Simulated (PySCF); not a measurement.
Structure problem from calculated spectra and properties.

Formula: C3H7BrOSi.

| Property | Result |
| --- | --- |
| Polarisability | 85.8 au [B3LYP/def2-SVPD] |
| UV, first state | lowest singlet excitation: 6.47 eV (192 nm, f = 0.005) [TDDFT B3LYP/def2-SVPD] |
| Rotational structure | rotational constants A, B, C: 6.781, 0.679, 0.654 GHz [PBE0-D3(BJ)/def2-SVP] |
| Dipole | 2.40 D [B3LYP/def2-SVPD] |
| 13C NMR | chemical shifts (computed TMS as zero) by class: 48.4 (1 C), 8.4 (2 C) ppm [GIAO PBE0/pcSseg-1] |
| UV, strongest line | among the 10 lowest singlet transitions: S2 at 6.72 eV (185 nm, f = 0.024) [TDDFT B3LYP/def2-SVPD] |
| Triplet | lowest triplet excitation (Tamm–Dancoff): 6.28 eV [TDA B3LYP/def2-SVPD] |
| 1H NMR | chemical shifts (computed TMS as zero) by class: 5.51 (2 H), 3.31 (1 H), 0.72 (2 H), 0.52 (2 H) ppm [GIAO PBE0/pcSseg-1] |

The electronic properties come from PySCF, for the isolated species, density fitting. Levels stand in brackets. One conformer (not necessarily the lowest) at the PBE0-D3(BJ)/def2-SVP geometry, without solvent, vibrations or thermal averaging. The calculation is non-relativistic and has no spin–orbit coupling, an omission that weighs most on bromine. NMR classes are plain means over equivalent atoms (diastereotopic ones count apart unless rotation or inversion swaps them), as if these changed places fast.

Question: What is the compound? Reason from the data.

Answer: Numbering: `[Br:1][SiH2:2][O:3][CH:4]1[CH2:5][CH2:6]1`. Its formula, C3H7BrOSi, gives 1 degree of unsaturation: 1 ring and 0 π bonds in the structure found. 3 carbons fall into 2 classes; from least to most shielded: ring sp3 carbon bound to oxygen [C4] (48.4 ppm), three-membered-ring carbon [C5/C6] (8.4 ppm, 2 C). Hydrogen classes from least to most shielded: 2 H on an oxygen-bound silicon, Si2 (5.51 ppm), 1 H on an sp3 carbon bound to oxygen, C4 (3.31 ppm), 2 H on 2 three-membered-ring carbons, C5/C6 (0.72 ppm), 2 H on 2 three-membered-ring carbons, C5/C6 (0.52 ppm). S1 is mainly HOMO→LUMO (weight 0.95); the largest Löwdin shares of the orbital it empties are 0.32 on the silyl ether oxygen, 0.22 on the sp3 carbon bound to oxygen, 0.21 on a three-membered-ring carbon and 0.09 on a three-membered-ring carbon, of the orbital it fills 0.38 on the bromine bonded to Si, 0.28 on the oxygen-bound silicon, 0.10 on an Si–H hydrogen and 0.09 on an Si–H hydrogen. The optimised geometry has point group C1 and is an asymmetric top. Structure: `Br[SiH2]OC1CC1`. Computed isomers that give other values at the same levels: `Br[Si@H]1CCCO1` (rotational constant A: 4.579 GHz; this holds for the one conformer computed); `C=C(Br)C[SiH2]O` (rotational constant A: 2.650 GHz; this holds for the one conformer computed). The assignments are read from this structure; whether some other isomer fits the data as well wasn't checked.

Shape of the structure used: `[Br:1][SiH2:2][O:3][CH:4]1[CH2:5][CH2:6]1`: Br1–Si2–O3–C4 -174°, Si2–O3–C4–C5 148°.

Wall times with 13 atoms in the input: PBE0/pcSseg-1 NMR shielding, 14 s; PBE0-D3(BJ)/def2-SVP geometry optimisation (3 runs), 75 to 90 s each; TDDFT B3LYP/def2-SVPD, 1.9 min. They ran on one thread of Arm Neoverse V1 or Arm Neoverse V2 (where recorded). Each time covers all that its run computed. Some hosts were shared with other jobs.
